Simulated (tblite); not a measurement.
A geometry optimisation, step by step.

Species: C6H13FNP.
Atom-mapped SMILES: `[CH3:1][CH:2]([CH3:3])/[C:4]([F:5])=[P:6]/[N:7]([CH3:8])[CH3:9]` (hydrogens: H10, H11, H12 on C1; H13 on C2; H14, H15, H16 on C3; H17, H18, H19 on C8; H20, H21, H22 on C9)

Computed with GFN2-xTB (tblite), gas phase: L-BFGS steps from a force-field or distance-geometry start until the largest atomic force falls under 0.01 eV/Å. 5 of its 187 geometries are shown.

Step 0: E = -805.1407 eV, largest atomic force 2.145 eV/Å
```
atom  x, y, z in Å  |  force x, y, z in eV/Å
C1     -2.437   -1.087    0.206   -1.488  -1.109   0.483
C2     -1.964    0.084   -0.600   -0.266   0.240   0.270
C3     -2.714    1.301   -0.121   -0.416   1.909  -0.886
C4     -0.516    0.402   -0.424    0.636   0.260  -0.476
F5     -0.051    1.464   -1.137   -0.317   0.158  -0.284
P6      0.459   -0.486    0.586    0.944  -1.049   1.455
N7      2.190   -0.013    0.720   -0.925  -0.495  -0.914
C8      2.692    0.741   -0.385    0.725   1.335  -1.467
C9      2.982   -1.258    0.757   -0.191   0.101   0.315
H10    -3.575   -1.115    0.210    1.250   0.103  -0.158
H11    -2.158   -1.045    1.272    0.172   0.057  -0.558
H12    -2.118   -2.035   -0.232    0.151   0.066   0.237
H13    -2.217   -0.073   -1.655    0.269  -0.010  -0.058
H14    -2.188    2.176   -0.610   -0.808  -0.477   0.803
H15    -2.695    1.403    0.974    0.013  -0.009  -0.522
H16    -3.766    1.324   -0.497    0.767  -0.119   0.478
H17     2.072    0.606   -1.297    0.391   0.333   0.294
H18     2.789    1.825   -0.161   -0.283  -0.550  -0.082
H19     3.712    0.371   -0.670   -0.754   0.796   0.154
H20     3.823   -1.159    0.040   -0.443  -0.599   0.774
H21     2.316   -2.063    0.437    0.602  -0.467   0.416
H22     3.353   -1.344    1.784   -0.030  -0.472  -0.273
```

Step 46: E = -806.3111 eV, largest atomic force 0.085 eV/Å
```
atom  x, y, z in Å  |  force x, y, z in eV/Å
C1     -2.501   -1.072    0.190   -0.004  -0.009  -0.011
C2     -1.999    0.132   -0.594    0.055  -0.031  -0.018
C3     -2.647    1.414   -0.063   -0.011   0.005  -0.002
C4     -0.500    0.237   -0.534    0.018   0.025   0.016
F5     -0.029    1.375   -1.129   -0.016  -0.032  -0.015
P6      0.473   -0.931    0.195   -0.049   0.020   0.008
N7      2.092   -0.497    0.005    0.002  -0.039   0.028
C8      2.608    0.764   -0.483    0.001  -0.007   0.010
C9      3.029   -1.283    0.785   -0.004  -0.019   0.013
H10    -3.581   -1.155    0.095   -0.017   0.009   0.005
H11    -2.252   -0.955    1.242    0.002  -0.035   0.001
H12    -2.052   -1.996   -0.169    0.026   0.017  -0.038
H13    -2.287    0.024   -1.650   -0.002   0.005   0.002
H14    -2.258    2.289   -0.574    0.033   0.021  -0.039
H15    -2.455    1.520    1.001    0.038   0.000   0.053
H16    -3.720    1.373   -0.220   -0.084   0.013   0.007
H17     2.274    0.942   -1.504   -0.039  -0.002  -0.022
H18     2.290    1.606    0.137    0.000   0.023   0.018
H19     3.695    0.724   -0.483    0.040  -0.003  -0.006
H20     3.923   -1.497    0.193   -0.036   0.022   0.002
H21     2.555   -2.228    1.052    0.032   0.024   0.034
H22     3.331   -0.768    1.704    0.015  -0.008  -0.045
```

Step 93: E = -806.3356 eV, largest atomic force 0.047 eV/Å
```
atom  x, y, z in Å  |  force x, y, z in eV/Å
C1     -2.518   -1.116    0.070    0.000   0.000   0.005
C2     -2.015    0.148   -0.613   -0.003  -0.007  -0.008
C3     -2.618    1.398    0.038    0.005  -0.008   0.007
C4     -0.516    0.225   -0.587   -0.005   0.005  -0.007
F5     -0.042    1.270   -1.331    0.021   0.025  -0.010
P6      0.438   -0.820    0.327   -0.002  -0.027   0.007
N7      2.063   -0.439    0.098   -0.003  -0.010  -0.001
C8      2.626    0.748   -0.508    0.006   0.003  -0.022
C9      3.009   -1.222    0.868   -0.001   0.012   0.000
H10    -3.603   -1.171    0.006    0.009   0.001  -0.014
H11    -2.233   -1.116    1.120    0.009   0.003   0.008
H12    -2.093   -2.000   -0.401   -0.012  -0.004   0.003
H13    -2.329    0.135   -1.665    0.010   0.004  -0.014
H14    -2.259    2.296   -0.460   -0.015  -0.009   0.002
H15    -2.333    1.446    1.087   -0.002  -0.006   0.019
H16    -3.703    1.368   -0.031    0.005   0.025   0.000
H17     2.207    0.914   -1.497   -0.045   0.001  -0.012
H18     2.449    1.641    0.100   -0.016   0.001   0.006
H19     3.700    0.611   -0.617    0.026  -0.011   0.000
H20     3.779   -1.630    0.208    0.013   0.006   0.006
H21     2.488   -2.050    1.348   -0.005  -0.002   0.008
H22     3.494   -0.616    1.638    0.005  -0.001   0.017
```

Step 140: E = -806.3546 eV, largest atomic force 0.041 eV/Å
```
atom  x, y, z in Å  |  force x, y, z in eV/Å
C1     -2.539   -1.142   -0.102    0.013   0.003  -0.006
C2     -2.011    0.194   -0.604    0.039  -0.005  -0.009
C3     -2.596    1.355    0.209   -0.001   0.004  -0.005
C4     -0.512    0.263   -0.547    0.025   0.003   0.000
F5     -0.029    1.367   -1.197   -0.012  -0.002   0.020
P6      0.441   -0.868    0.264   -0.020   0.020   0.001
N7      2.070   -0.476    0.074    0.020  -0.012   0.001
C8      2.652    0.583   -0.718    0.010  -0.008   0.012
C9      2.977   -1.048    1.050   -0.008   0.025  -0.017
H10    -3.626   -1.153   -0.162    0.005  -0.027   0.006
H11    -2.247   -1.303    0.934    0.003   0.021   0.006
H12    -2.145   -1.960   -0.700    0.000  -0.001   0.003
H13    -2.318    0.327   -1.650    0.023   0.017  -0.003
H14    -2.213    2.304   -0.160   -0.008   0.001   0.010
H15    -2.321    1.254    1.257   -0.009  -0.011  -0.009
H16    -3.680    1.364    0.128   -0.019   0.005   0.008
H17     2.078    0.738   -1.627    0.002  -0.003   0.014
H18     2.704    1.527   -0.165   -0.032   0.002  -0.003
H19     3.667    0.298   -1.000    0.007  -0.040  -0.001
H20     3.856   -1.464    0.551   -0.023   0.007  -0.024
H21     2.468   -1.845    1.590   -0.006  -0.010   0.007
H22     3.315   -0.298    1.773   -0.008   0.014  -0.012
```

Step 186: E = -806.3664 eV, largest atomic force 0.006 eV/Å
```
atom  x, y, z in Å  |  force x, y, z in eV/Å
C1     -2.507   -1.127   -0.209    0.000   0.001  -0.001
C2     -1.978    0.253   -0.573    0.002  -0.001   0.002
C3     -2.653    1.335    0.279    0.000  -0.003   0.000
C4     -0.490    0.330   -0.396    0.003   0.001   0.001
F5      0.033    1.488   -0.903   -0.001  -0.003   0.000
P6      0.440   -0.897    0.293    0.000   0.001  -0.001
N7      2.063   -0.494    0.103   -0.003   0.000   0.005
C8      2.626    0.439   -0.843   -0.001  -0.002   0.002
C9      2.990   -0.954    1.114   -0.001   0.003  -0.004
H10    -3.582   -1.170   -0.366    0.000   0.001   0.002
H11    -2.299   -1.344    0.837    0.003   0.000  -0.005
H12    -2.034   -1.894   -0.820   -0.004   0.003   0.000
H13    -2.204    0.464   -1.627   -0.001  -0.001  -0.002
H14    -2.266    2.318    0.022    0.002   0.001   0.000
H15    -2.461    1.150    1.333   -0.003   0.001   0.004
H16    -3.728    1.331    0.112    0.003   0.000  -0.001
H17     1.995    0.499   -1.726    0.002   0.001  -0.006
H18     2.734    1.442   -0.418   -0.004   0.002   0.001
H19     3.613    0.082   -1.147    0.001  -0.001   0.000
H20     3.858   -1.423    0.642    0.004  -0.003   0.000
H21     2.495   -1.685    1.752    0.000  -0.001   0.001
H22     3.342   -0.125    1.738    0.000   0.002   0.001
```

Question: Summarise the path.

Answer: The energy falls by 28.26 kcal/mol from step 0 to step 186; nine tenths of that is first reached at step 28. It falls at every step. The largest force goes from 2.145 to 0.006 eV/Å. Among the bonds P6–N7 changes most, from 1.799 to 1.683 Å; the atoms move by 0.630 Å rms after alignment.

Question: Follow the three bonds and two angles with the largest change from start to end.

Answer: 
```csv
step,E above end (kcal/mol),largest force (eV/Å),P6–N7 (Å),C1–H10 (Å),C3–H14 (Å),P6–N7–C8 (°),P6–N7–C9 (°)
0,28.26,2.145,1.799,1.139,1.132,114.8,107.3
8,9.17,0.499,1.706,1.090,1.094,125.1,110.5
16,5.73,0.280,1.684,1.089,1.088,127.4,112.7
24,3.30,0.312,1.692,1.087,1.087,125.4,115.2
32,2.24,0.164,1.686,1.089,1.091,127.0,116.8
40,1.49,0.117,1.688,1.089,1.088,127.4,115.1
49,1.22,0.058,1.686,1.089,1.088,127.0,115.0
57,1.04,0.064,1.683,1.088,1.088,126.9,115.9
65,0.93,0.045,1.685,1.088,1.088,127.0,116.5
73,0.83,0.032,1.683,1.088,1.087,127.4,116.7
81,0.78,0.053,1.684,1.088,1.087,127.4,116.4
89,0.73,0.032,1.686,1.088,1.087,127.8,115.9
97,0.69,0.035,1.685,1.088,1.088,128.3,115.6
105,0.64,0.041,1.685,1.087,1.088,127.6,115.8
113,0.59,0.043,1.684,1.087,1.088,127.3,115.9
121,0.43,0.055,1.685,1.087,1.087,128.2,115.8
129,0.34,0.025,1.687,1.088,1.088,128.5,115.6
137,0.30,0.044,1.688,1.088,1.088,128.3,115.9
146,0.20,0.043,1.685,1.088,1.088,128.0,116.3
154,0.12,0.045,1.685,1.088,1.088,127.9,116.4
162,0.08,0.027,1.684,1.088,1.087,127.8,116.7
170,0.05,0.021,1.683,1.088,1.087,127.8,117.2
178,0.02,0.032,1.683,1.088,1.088,127.5,117.5
186,0.00,0.006,1.683,1.088,1.088,127.2,117.6
```

What follows is the cost of the whole relaxation. The run took 1.3 s wall on an Arm Neoverse V2 with one thread, no GPU, shared host with 32 logical CPUs at a one-minute load of 18.
